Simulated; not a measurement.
`F[C]1([InH2])C=N1` + H₂ → `FC1C=N1` + `[InH3]` at 500 K and 1 bar (hydrogenolysis of a C–In bond).

Isolated molecules relaxed with PBE0-D4/def2-TZVP; ΔE leaves out vibrations. CBS: MP2 limit from def2 TZ/QZ plus the TZ coupled-cluster correction, frozen cores. This one scheme is used for every species. Elements past krypton have def2 core potentials. For In outer-core shells are correlated without core-valence functions, which leaves a few kJ/mol of doubt a bond.

```tsv
species	CCSD(T)/CBS energy (Eh)	H − E (kJ/mol)	S (J/(mol·K))
`F[C]1([InH2])C=N1`	-422.08728	143.5	406.2
H₂	-1.17544	41.0	145.5
`FC1C=N1`	-231.70883	125.1	297.9
`[InH3]`	-191.56739	65.2	255.5
```

H − E and S are ideal-gas, rigid-rotor, harmonic terms from PBE0-D4/def2-TZVP, for one conformer and one mirror image of each species. For small species the MP2-based limit differs from directly extrapolated CCSD(T) by up to some mEh (0.8 for H₂); such offsets cancel only in part. 1 Eh = 2625.50 kJ/mol, R = 8.31446 J/(mol·K).

Task: By hand: ΔE, ΔH, ΔS and ΔG.

Result: ΔE = (-231.70883) + (-191.56739) − (-422.08728) − (-1.17544) = -0.01350 Eh = -35.4 kJ/mol. Δ(H − E) = 125.1 + 65.2 − 143.5 − 41.0 = 5.8, so ΔH = -29.6 kJ/mol. ΔS = 297.9 + 255.5 − 406.2 − 145.5 = 1.7 J/(mol·K). ΔG = -29.6 − 500 × (1.7)/1000 = -30.5 kJ/mol.

Task: By hand: the equilibrium constant, and the temperature at which ΔG would vanish if ΔH and ΔS stayed fixed.

Result: log₁₀ K = −ΔG/(RT ln 10) = 3.2. ΔH and −TΔS have one sign here, so there is no such temperature. One of them is within its doubt of zero, so this could turn.

The number of gas molecules stays the same, so ΔS is small and ΔH decides. A doubt of 5 kJ/mol in ΔE shifts log₁₀ K by 0.5 here. Other conformers and mirror images would add mixing entropy, several J/(mol·K) or more a flexible species. These are equilibria of isolated gas molecules and say nothing of rates. Largest T1 diagnostic: 0.014 (customary marks: 0.02 for closed shells, 0.045 for open ones).

Wall-clock times of runs on species here (2 to 8 atoms): PBE0-D4/def2-TZVP relaxation (4 runs), 0.15 to 53 s each; PBE0-D4/def2-TZVP vibrational analysis (4 runs), 0.15 s to 1.8 min each. They ran on 2 to 4 threads of Arm Neoverse V1 or Arm Neoverse V2 (where recorded). Some hosts were shared with other jobs. The program was a development build.
